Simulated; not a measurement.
Input for the program:
Input:
```yaml
crystal:
  periodic: [false, false, false]
  atoms:
    - {symbol: Ge, position_ang: [0.01682949, 0.00687689, 1.03311619]}
    - {symbol: Br, position_ang: [1.00009172, -1.51961211, -0.47860423]}
    - {symbol: Br, position_ang: [-1.01547868, 1.51332467, -0.46595914]}
basis:
  gaussian:
    orbitals: 6-31G*
hamiltonian:
  xc: b3lyp5
accuracy: high
```

Problem. What is the computed total energy (B3LYP5/6-31G* run with an electronic-structure code)?

Solution. -7224.223099 Ha

Problem. Give the number of basis functions at the level B3LYP5/6-31G*.

Solution. 105
